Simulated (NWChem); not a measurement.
```csv
,SMILES,formula,geometry optimised at
A,F[C@@H]1C=C[C@H]1F,C4H4F2,PBE0/def2-SVP
B,OC1CC1,C3H6O,PBE0/def2-SVP
C,C1OCC1,C3H6O,PBE0/def2-SVP
D,C=C/C(F)=C/F,C4H4F2,PBE0/def2-SVP
```

Question: Rank by solvation free energy in water, lowest first, as NWChem gives it at PBE0/def2-SVP with SMD on gas-phase geometries. Flexible species stand in one conformer each, which need not be the lowest.

Answer: B (-4.5 kcal/mol), C (-2.8 kcal/mol), A (-1.2 kcal/mol), D (0.8 kcal/mol)
